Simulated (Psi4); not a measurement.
CH$_{2}$Cl$_{5}$Si$_{2}$, charge +3, singlet, at the geometry of the source list (a state made from the parent by changing its charge); R2SCAN/def2-SVP (Psi4 1.11).

The Psi4 input:
```
memory 2 GB

molecule mol {
3 1
  Cl    3.383100   -0.915500   -0.534400
  Si    1.770200    0.152800   -0.251900
  Cl    1.908900    2.093400   -0.329600
  C     0.153500   -0.733700    0.067800
  Si   -1.526800    0.316900    0.167800
  Cl   -1.216500    1.702600    1.582400
  Cl   -2.973600   -0.963500    0.642600
  Cl   -1.746700    1.138900   -1.646200
  H     0.015000   -1.497300   -0.702000
  H     0.232700   -1.294700    1.003500
}

set basis def2-svp
set reference rks

energy('r2scan')
print_variables()
```

Output, abridged:

```
   => Loading Basis Set <=

    Name: DEF2-SVP
    Role: ORBITAL
    Keyword: BASIS

         ---------------------------------------------------------
                                   SCF
               by Justin Turney, Rob Parrish, Andy Simmonett
                          and Daniel G. A. Smith
                              RKS Reference
         ---------------------------------------------------------

  ==> Geometry <==

    Molecular point group: c1
    Full point group: C1

    Geometry (in Angstrom), charge = 3, multiplicity = 1:

       Center              X                  Y                   Z               Mass
    ------------   -----------------  -----------------  -----------------  -----------------
         CL           3.438843164378    -1.358219514284    -0.488616148800    34.968852682000
         SI           1.825943164378    -0.289919514284    -0.206116148800    27.976926534650
         CL           1.964643164378     1.650680485716    -0.283816148800    34.968852682000
         C            0.209243164378    -1.176419514284     0.113583851200    12.000000000000
         SI          -1.471056835622    -0.125819514284     0.213583851200    27.976926534650
         CL          -1.160756835622     1.259880485716     1.628183851200    34.968852682000
         CL          -2.917856835622    -1.406219514284     0.688383851200    34.968852682000
         CL          -1.690956835622     0.696180485716    -1.600416148800    34.968852682000
         H            0.070743164378    -1.940019514284    -0.656216148800     1.007825032230
         H            0.288443164378    -1.737419514284     1.049283851200     1.007825032230

  Running in c1 symmetry.

  Rotational constants: A =      0.03233  B =      0.01238  C =      0.01127 [cm^-1]
  Rotational constants: A =    969.20611  B =    371.04064  C =    337.90485 [MHz]
  Nuclear repulsion = 1036.036936577812412

  Charge       = 3
  Multiplicity = 1
  Electrons    = 118
  Nalpha       = 59
  Nbeta        = 59

  ==> Algorithm <==

  SCF Algorithm Type is DF.
  DIIS enabled.
  MOM disabled.
  Fractional occupation disabled.
  Guess Type is SAD.
  Energy threshold   = 1.00e-06
  Density threshold  = 1.00e-06
  Integral threshold = 1.00e-12

  ==> Primary Basis <==

  Basis Set: DEF2-SVP
    Blend: DEF2-SVP
    Number of shells: 68
    Number of basis functions: 150
    Number of Cartesian functions: 158
    Spherical Harmonics?: true
    Max angular momentum: 2

  ==> DFT Potential <==

[...]
   @DF-RKS iter  89: -2916.76941709155699   -2.79777e-02   1.50917e-03 ADIIS/DIIS
   @DF-RKS iter  90: -2916.76889168176513    5.25410e-04   1.52714e-03 ADIIS/DIIS
   @DF-RKS iter  91: -2916.79721033429632   -2.83187e-02   9.82403e-04 ADIIS/DIIS
   @DF-RKS iter  92: -2916.76912025678348    2.80901e-02   1.34721e-03 ADIIS/DIIS
   @DF-RKS iter  93: -2916.75249340578557    1.66269e-02   1.57581e-03 ADIIS/DIIS
   @DF-RKS iter  94: -2916.64954872886801    1.02945e-01   2.38473e-03 ADIIS/DIIS
   @DF-RKS iter  95: -2916.72842963607945   -7.88809e-02   1.91977e-03 ADIIS/DIIS
   @DF-RKS iter  96: -2916.78904028552915   -6.06106e-02   1.10877e-03 ADIIS/DIIS
   @DF-RKS iter  97: -2916.76258752286913    2.64528e-02   1.47441e-03 ADIIS/DIIS
   @DF-RKS iter  98: -2916.72610800356415    3.64795e-02   1.84059e-03 ADIIS/DIIS
   @DF-RKS iter  99: -2916.70330207134566    2.28059e-02   1.98284e-03 ADIIS/DIIS
   @DF-RKS iter 100: -2916.73915843891609   -3.58564e-02   1.75725e-03 ADIIS/DIIS

PsiException: Could not converge SCF iterations in 100 iterations.

  Failed to converge.

Traceback (most recent call last):
  File "psi4", line 375, in <module>
  File "<string>", line 31, in <module>
  File "site-packages/psi4/driver/driver.py", line 533, in energy
  File "site-packages/psi4/driver/procrouting/proc.py", line 2760, in run_scf
  File "site-packages/psi4/driver/procrouting/proc.py", line 2047, in scf_helper
  File "site-packages/psi4/driver/procrouting/scf_proc/scf_iterator.py", line 93, in scf_compute_energy
  File "site-packages/psi4/driver/procrouting/scf_proc/scf_iterator.py", line 86, in scf_compute_energy
  File "site-packages/psi4/driver/procrouting/scf_proc/scf_iterator.py", line 609, in scf_iterate

psi4.driver.p4util.exceptions.SCFConvergenceError: Could not converge SCF iterations in 100 iterations.

Printing out the relevant lines from the Psithon --> Python processed input file:
      H     0.232700   -1.294700    1.003500
    ""","mol")
    core.IO.set_default_namespace("mol")
    core.set_global_option("BASIS", "def2-svp")
    core.set_global_option("REFERENCE", "rks")
--> energy('r2scan')
    print_variables()

!-------------------------------------------------------!
!                                                       !
!  Could not converge SCF iterations in 100 iterations. !
!                                                       !
!-------------------------------------------------------!
```

The run did not converge; its last values are not results.
